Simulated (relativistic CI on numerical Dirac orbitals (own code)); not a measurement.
## Radial parameters of Cn⁵⁶⁺

These numbers are calculated, not measured: Dirac-Coulomb-Breit CI, orbitals from a KLI potential per configuration, a model potential for QED, unscaled Slater integrals (own radial code, finite nucleus).

Slater integrals F^k, G^k are unscaled and averaged over j, outside the closed core [Ar] 3d10; ζ comes from projecting the Hamiltonian with its Breit term on Σ l·s of the shell.

- 4s2 4p6 4d10 4f10: F^2(4f,4f) = 453060, F^4(4f,4f) = 297000, F^6(4f,4f) = 217760, ζ(4f) = 92111 cm⁻¹; <r>(4f) = 0.2345, <r^2>(4f) = 0.06252 (bohr units).
- 4s2 4p6 4d9 4f11: ζ(4d) = 430130, F^2(4f,4f) = 452510, F^4(4f,4f) = 296620, F^6(4f,4f) = 217470, F^2(4d,4f) = 397350, F^4(4d,4f) = 257530, G^1(4d,4f) = 398280, G^3(4d,4f) = 276770, G^5(4d,4f) = 203970, ζ(4f) = 91632 cm⁻¹; <r>(4d) = 0.2526, <r^2>(4d) = 0.07319, <r>(4f) = 0.2348, <r^2>(4f) = 0.06265 (bohr units).
- 4s2 4p6 4d8 4f12: F^2(4d,4d) = 393660, F^4(4d,4d) = 267270, ζ(4d) = 429880, F^2(4f,4f) = 451960, F^4(4f,4f) = 296240, F^6(4f,4f) = 217180, F^2(4d,4f) = 397150, F^4(4d,4f) = 257420, G^1(4d,4f) = 398450, G^3(4d,4f) = 276790, G^5(4d,4f) = 203940, ζ(4f) = 91155 cm⁻¹; <r>(4d) = 0.2527, <r^2>(4d) = 0.07327, <r>(4f) = 0.235, <r^2>(4f) = 0.06278 (bohr units).

**Question.** Give the Racah parameters of the d shell in 4s2 4p6 4d8 4f12.

**Answer.** B = F²/49 − 5F⁴/441 = 5003 cm⁻¹ and C = 35F⁴/441 = 21212 cm⁻¹.

Averages of the first 10 configurations, taken without configuration mixing, which lowers the lowest level and can move excited configurations by several eV; other configurations of the list can lie among them:

| Configuration | Parity | States | Average energy above the lowest level (eV) |
| --- | --- | --- | --- |
| 4s2 4p6 4d10 4f10 | even | 1001 | 86.0 |
| 4s2 4p6 4d9 4f11 | odd | 3640 | 632.3 |
| 4s2 4p6 4d8 4f12 | even | 4095 | 1182.9 |
| 4s2 4p6 4d10 4f9 5s | odd | 4004 | 613.1 |
| 4s2 4p5 4d10 4f11 | even | 2184 | 1354.3 |
| 4s2 4p6 4d10 4f8 5s2 | even | 3003 | 1158.3 |
| 4s2 4p4 4d10 4f12 | even | 1365 | 2624.2 |
| 4s 4p6 4d10 4f11 | odd | 728 | 2132.3 |
| 4s2 4p5 4d9 4f12 | odd | 5460 | 1900.8 |
| 4p6 4d10 4f12 | even | 91 | 4183.8 |

Cost: the calculation behind this took 2.3 s of wall time on one thread (processor not recorded).
